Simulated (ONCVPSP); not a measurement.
niobium (Nb) ONCV: all-electron and pseudo phase curves

| Quantity | Value |
| --- | --- |
| Element | Nb (Z = 41) |
| Generator | ONCVPSP 4.0.1 |
| Type | optimised norm-conserving Vanderbilt (ONCV) |
| Functional | PBEsol |
| Relativity | scalar-relativistic |
| Frozen core | [Ar] 3d10 4s2 |
| Valence charge | 11 |
| Reference configuration | 4p6 4d4 5s1 |
| Partial waves | 5s: rc 2.45 bohr, ncon 4, nbas 8, qcut 3.1 1/bohr, 2 projectors, debl 1 Ha; 4p: rc 1.80 bohr, ncon 4, nbas 9, qcut 3.8 1/bohr, 2 projectors, debl 3.7 Ha; 4d: rc 2.90 bohr, ncon 3, nbas 8, qcut 4.3 1/bohr, 2 projectors, debl 1 Ha |
| Local potential | polynomial inside 1.40 bohr (lpopt 3, dvloc0 3 Ha) |
| Core correction | Teter function, fcfact 5.5, rcfact 1.7 |

The phase is arctan(r·R′/R) of the radial function R(r), unwrapped; energies in Ha, scanned from -3 to 5 Ha. A pole is an energy at which the radial function vanishes at the test radius. The pseudo phase is shifted by a multiple of π to meet the all-electron one at the reference energy, and phase errors are pseudo minus all-electron; the curves can meet again beyond the range given. Levels narrower than the energy grid can be missing from the lists of poles.

| channel | radius (bohr) | reference energy (Ha) | poles, all-electron | poles, pseudo | unbroken range about the reference energy with phases within 0.05 rad | phase error 1 Ha above the reference energy (rad) |
| --- | --- | --- | --- | --- | --- | --- |
| s | 2.49 | -0.15 | -2.10, 1.81 | -1.10, 1.83 | -0.9 to 3.1 | +0.000 |
| p | 1.83 | -1.27 | -0.60 | -0.60 | the whole range | -0.000 |
| d | 2.95 | -0.11 | 0.08, 2.35 | 0.08, 2.30 | below 3.1 | -0.001 |

Note: ghosts flagged at negative energy: s at -30.4 eV; GHOST(+) flagged for s at 186.8 eV. A true bound ghost makes a file unfit for plane-wave use.

Phases in the s channel:

```
E (Ha)  all-electron  pseudo
 -2.98         1.331   1.353
 -2.76         1.308   1.341
 -2.54         1.266   1.326
 -2.32         1.118   1.309
 -2.10        -1.582   1.287
 -1.88        -1.777   1.260
 -1.66        -1.838   1.222
 -1.44        -1.889   1.162
 -1.22        -1.946   0.968
 -1.00        -2.023  -1.929
 -0.78        -2.138  -2.114
 -0.56        -2.332  -2.323
 -0.34        -2.695  -2.694
 -0.12        -3.306  -3.306
  0.10        -3.882  -3.882
  0.32        -4.208  -4.208
  0.54        -4.385  -4.384
  0.76        -4.491  -4.491
  0.98        -4.562  -4.562
  1.20        -4.614  -4.614
  1.42        -4.655  -4.654
  1.64        -4.689  -4.687
  1.86        -4.719  -4.716
  2.08        -4.748  -4.743
  2.30        -4.777  -4.768
  2.52        -4.807  -4.794
  2.74        -4.842  -4.822
  2.96        -4.885  -4.853
  3.18        -4.944  -4.889
  3.40        -5.032  -4.936
  3.62        -5.188  -5.001
  3.84        -5.528  -5.098
  4.06        -6.309  -5.268
  4.28        -7.065  -5.613
  4.50        -7.389  -6.305
  4.72        -7.537  -6.992
  4.94        -7.620  -7.333
```

Time and hardware: the ONCVPSP run behind this took 5.7 s (wall time) on one thread (processor not recorded).
